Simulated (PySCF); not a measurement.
Ground-state electric properties of a mixed set of molecules.

All values: B3LYP/def2-SVPD (PySCF) at GFN2-xTB geometries, gas phase, one conformer each. Core orbitals are frozen in the response; Δα² is half the sum of the squared differences of the principal polarisabilities.

Question: Rank by mean static polarisability, highest first.
A. `N#C[C@H]1CCCOC1`
B. `N#CC[C@@H]1CCCO1`
C. `NC(C)(C)C`
D. `[P@@H]1(=S)CC(C=C)=CC1`
E. `CNC(C(C=C)=C)=O`

Answer: D (17.96 Å³), E (13.02 Å³), A (11.27 Å³), B (11.01 Å³), C (9.01 Å³).

Question: Rank by polarisability anisotropy Δα, highest first.
A. `[CH2:1]=[C:2]=[CH:3][C:4](=[O:5])[N:6]([CH3:7])[CH3:8]` with C2–C3–C4–O5 -136°, C3–C4–N6–C7 -174°
B. `[N:1]#[C:2][C@H:3]1[CH2:4][CH2:5][CH2:6][O:7][CH2:8]1` with C2–C3–C4–C5 176°, C3–C4–C5–C6 -54°, C4–C5–C6–O7 58°, C5–C6–O7–C8 -61°
C. `C(C)(C)(C)N`
D. `[CH2:1]=[CH:2][C:3](=[CH2:4])[C:5](=[O:6])[NH:7][CH3:8]` with C1–C2–C3–C4 176°, C2–C3–C5–O6 51°, C3–C5–N7–C8 -179°
E. `[CH2:1]=[CH:2][C:3]1=[CH:4][CH2:5][P@H:6](=[S:7])[CH2:8]1` with C1–C2–C3–C4 174°, C3–C4–C5–P6 -18°, C4–C5–P6–S7 151°, C5–P6–C8–C3 -23°, C2–C3–C8–P6 -164°
F. `[N:1]#[C:2][CH2:3][C@@H:4]1[CH2:5][CH2:6][CH2:7][O:8]1` with C2–C3–C4–C5 53°, C3–C4–C5–C6 -131°, C4–C5–C6–C7 27°, C5–C6–C7–O8 -38°, C6–C7–O8–C4 34°

Answer: E (9.97 Å³), A (6.81 Å³), D (6.01 Å³), B (4.08 Å³), F (1.71 Å³), C (0.21 Å³).

All values together:

```tsv
SMILES	formula	μ (D)	HOMO (eV)	LUMO (eV)	α (Å³)	Δα (Å³)	electrons	α per electron (Å³)
CCN(C)C	C4H11N	0.52	-5.96	0.51	9.19	1.50	42	0.219
C=CC1=CC[P@H](=S)C1	C6H9PS	4.61	-6.39	-1.53	17.96	9.97	76	0.236
C=CC(=C)C(=O)NC	C6H9NO	3.56	-6.82	-1.38	13.02	6.01	60	0.217
C=C=CC(=O)N(C)C	C6H9NO	4.12	-6.83	-0.91	13.01	6.81	60	0.217
N#C[C@H]1CCCOC1	C6H9NO	3.85	-7.67	0.14	11.27	4.08	60	0.188
N#CC[C@@H]1CCCO1	C6H9NO	3.56	-7.40	-0.04	11.01	1.71	60	0.184
CNC(C)C	C4H11N	0.96	-6.22	0.47	9.10	1.54	42	0.217
CC(C)(C)N	C4H11N	1.17	-6.60	0.26	9.01	0.21	42	0.215
```

Conformers: `[CH3:1][CH2:2][N:3]([CH3:4])[CH3:5]` with C1–C2–N3–C4 -68°; `[CH2:1]=[CH:2][C:3]1=[CH:4][CH2:5][P@H:6](=[S:7])[CH2:8]1` with C1–C2–C3–C4 174°, C3–C4–C5–P6 -18°, C4–C5–P6–S7 151°, C5–P6–C8–C3 -23°, C2–C3–C8–P6 -164°; `[CH2:1]=[CH:2][C:3](=[CH2:4])[C:5](=[O:6])[NH:7][CH3:8]` with C1–C2–C3–C4 176°, C2–C3–C5–O6 51°, C3–C5–N7–C8 -179°; `[CH2:1]=[C:2]=[CH:3][C:4](=[O:5])[N:6]([CH3:7])[CH3:8]` with C2–C3–C4–O5 -136°, C3–C4–N6–C7 -174°; `[N:1]#[C:2][C@H:3]1[CH2:4][CH2:5][CH2:6][O:7][CH2:8]1` with C2–C3–C4–C5 176°, C3–C4–C5–C6 -54°, C4–C5–C6–O7 58°, C5–C6–O7–C8 -61°; `[N:1]#[C:2][CH2:3][C@@H:4]1[CH2:5][CH2:6][CH2:7][O:8]1` with C2–C3–C4–C5 53°, C3–C4–C5–C6 -131°, C4–C5–C6–C7 27°, C5–C6–C7–O8 -38°, C6–C7–O8–C4 34°; `[CH3:1][NH:2][CH:3]([CH3:4])[CH3:5]` with C1–N2–C3–C4 74°.

Q: How closely does the mean polarisability follow the number of electrons in this set?

A: The correlation coefficient is 0.93; α per electron runs from 0.184 to 0.236 Å³.

Time and hardware: 8 timed runs behind this (TDDFT B3LYP/def2-SVPD; inputs of 16 to 17 atoms) took 22 s to 2.3 min of wall time each (median 52 s), on one thread of various Arm Neoverse and Intel Xeon processors (where recorded). Some hosts were shared with other jobs, which can slow a run.
